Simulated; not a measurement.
Isolated molecules relaxed with PBE0-D4/def2-TZVP; ΔE leaves out vibrations. CBS: MP2 limit from def2 TZ/QZ plus the TZ coupled-cluster correction, frozen cores. This one scheme is used for every species. Functionals use def2-TZVPP. B3LYP here is the variant with VWN-RPA as its local correlation; programs differ in this. Scalar relativity is left out up to krypton. Each species was taken in one conformer, which may not be the lowest.

Consider the cleavage of the Zn–Si bond: `[SiH3][Zn][Cl]` + silanol → `[SiH3][O][Zn][Cl]` + SiH₄.

| level | ΔE (kJ/mol) |
| --- | --- |
| revPBE-D4 | 2.6 |
| B97M-V | -11.1 |
| PBE0-D4 | -0.5 |
| B3LYP-D4 | -11.5 |
| r2SCANh-D4 | -9.5 |
| r2SCANh | -9.1 |
| BHLYP | -19.3 |
| HF/def2-QZVPP | -41.9 |

Task: What does CCSD(T)/CBS give? (An estimate is asked.)

Result: the program gave: -21.3 kJ/mol. The listed levels differ from it by 23.9, 10.2, 20.8, 9.8, 11.8, 12.2, 2.0, -20.6 kJ/mol.

Task: What do rigid-rotor, harmonic-oscillator terms from PBE0-D4/def2-TZVP frequencies (298.15 K, 1 bar) make of the CCSD(T)/CBS value? (An estimate is asked.)

Result: the program gave: ΔZPE = -7.0 kJ/mol, ΔH = -27.6 kJ/mol, ΔS = -4 J/(mol·K), ΔG = -26.5 kJ/mol. Modes under 50 cm⁻¹ make the entropy rough.

Largest T1 diagnostic among the species: 0.015.

In def2-TZVPP, CCSD(T) changes the Hartree–Fock value by +11.8 kJ/mol (the triples alone add +1.6 kJ/mol) and MP2 by +8.3 kJ/mol. Leaving LDA and LC-ωPBE aside and taking each functional with its dispersion term where it has one, the values, not all of them listed here, spread over 25.5 kJ/mol, from BHLYP-D4 to PBE-D4. From PBE to PBE0 (25 % exact exchange), in def2-TZVPP and without D4, ΔE moves by −5.9 kJ/mol.

Wall-clock times of runs on species here (5 to 7 atoms): revPBE-D4/def2-TZVPP single point (4 runs), 0.8 to 1.9 s each on 2 to 4 threads; LC-wPBE/def2-TZVPP single point (2 runs), 2.4 to 2.7 s each on 2 to 4 threads; MP2/def2-QZVPP single point, 4.3 s on 2 threads; PBE0-D4/def2-TZVP vibrational analysis (4 runs), 9 to 87 s each on 2 to 4 threads. They ran on Arm Neoverse V1 or Arm Neoverse V2 (where recorded). Some hosts were shared, so the times are rough. The program was a development build.
